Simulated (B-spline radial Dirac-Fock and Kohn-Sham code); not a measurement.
**X-ray scattering factor of W⁴³⁺**

System: W⁴³⁺, 1s2 2s2 2p6 3s2 3p6 3d10 4s2 4p1.

Input file task.json (cfg lists n, l and occupation; rrms is the nuclear radius in fm):

```json
{"items": [{
  "Z": 74,
  "q": 43,
  "cfg": [[1, 0, 2], [2, 0, 2], [2, 1, 6], [3, 0, 2], [3, 1, 6], [3, 2, 10], [4, 0, 2], [4, 1, 1]],
  "A": 184,
  "rrms": 5.3658,
  "do": ["scatter"],
  "s": [0.0, 0.09, 0.1, 0.12, 0.14, 0.17, 0.2, 0.24, 0.29, 0.35, 0.41, 0.49, 0.58, 0.69, 0.83, 0.98, 1.17, 1.39, 1.66, 1.97, 2.35, 2.79, 3.32],
  "pz": [0, 0.1, 0.2, 0.3, 0.4, 0.5, 0.6, 0.8, 1.0, 1.2, 1.4, 1.6, 1.8, 2.0, 2.5, 3.0, 4.0, 5.0, 7.0, 10.0, 15.0, 20.0, 30.0, 40.0, 60.0, 100.0],
  "hv_scatter": [5000, 8047.8, 10000, 17479.3, 20000, 30000, 500000, 1000000]
}]}
```

Run with: `python xray_run.py task.json out`

Calculated with a radial finite-basis atomic code, using Dirac-Fock densities. f₀ is the Fourier transform of the spherical electron density, S the Waller-Hartree incoherent function, and s = sin θ/λ.

```csv
s (Å⁻¹),f₀,S
0,31.000,0.000
0.09,30.922,0.087
0.1,30.904,0.107
0.12,30.862,0.154
0.14,30.812,0.209
0.17,30.724,0.306
0.2,30.619,0.420
0.24,30.454,0.598
0.29,30.209,0.858
0.35,29.862,1.220
0.41,29.459,1.628
0.49,28.844,2.228
0.58,28.062,2.955
0.69,27.000,3.884
0.83,25.532,5.077
0.98,23.884,6.321
1.17,21.784,7.820
1.39,19.452,9.458
1.66,16.842,11.343
1.97,14.237,13.328
2.35,11.589,15.472
2.79,9.213,17.599
3.32,7.234,19.758
```

f₀ starts at the number of electrons, 31, and has fallen to half at s ≈ 1.82 Å⁻¹. The sum of ⟨r²⟩ over the electrons is 1.308 bohr².
